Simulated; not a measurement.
Reaction (isomerisation): `CSB(F)F` → `FBSCF`

Gas-phase electronic energies from the program, PBE0-D4/def2-TZVP geometries. CCSD(T)/CBS is the MP2 limit (def2-TZVPP, def2-QZVPP) plus CCSD(T) − MP2 in def2-TZVPP, frozen cores. DFT in def2-TZVPP. B3LYP here is the variant with VWN-RPA as its local correlation; programs differ in this. One conformer a species, not always the lowest.

```tsv
level	ΔE (kJ/mol)	difference from CCSD(T)/CBS
r2SCAN0-D4	232.2	3.7
ωB97X-V	221.7	-6.8
PBE	216.1	-12.4
B3LYP	222.1	-6.4
LC-ωPBE	227.1	-1.4
RPA@PBE/def2-TZVPP	218.7	-9.8
MP2/def2-SVP	244.8	16.3
CCSD/def2-SVP	236.7	8.2
CCSD(T)/def2-SVP	235.4	6.9
HF/def2-TZVPP	232.1	3.6
CCSD(T)/def2-TZVPP	228.8	0.3
HF/def2-QZVPP	232.4	3.9
MP2/def2-QZVPP	235.8	7.3
SCS-MP2/def2-QZVPP	230.8	2.3
HF/CBS(def2)	232.4	3.9
MP2/CBS(def2)	235.6	7.1
CCSD(T)/CBS	228.5	0
```

Largest T1 diagnostic among the species: 0.013.

Leaving LDA and LC-ωPBE aside and taking each functional with its dispersion term where it has one, the values, not all of them listed here, spread over 17.0 kJ/mol, from revPBE-D4 to B97M-V. LDA lies +5.5 kJ/mol from PBE without D4. From PBE to PBE0 (25 % exact exchange), in def2-TZVPP and without D4, ΔE moves by +7.8 kJ/mol. At CCSD(T), def2-SVP lies +6.9 kJ/mol from the extrapolated value and def2-TZVPP +0.3 kJ/mol.

CCSD(T)/CBS has its own doubt, a few kJ/mol and more with outer-core shells, so smaller differences from it don't rank the levels.

Wall times of runs on species here (8 atoms): revPBE-D4/def2-TZVPP single point (2 runs), 2.6 to 2.8 s each on 2 threads; PBE0-D4/def2-TZVP vibrational analysis (2 runs), 29 s to 2.3 min each on 2 threads, plus one NVIDIA H100 GPU for one of the runs. They ran on AMD EPYC 7R13 or Arm Neoverse V1. The hosts and some GPUs were shared with other jobs. The program was a development build.
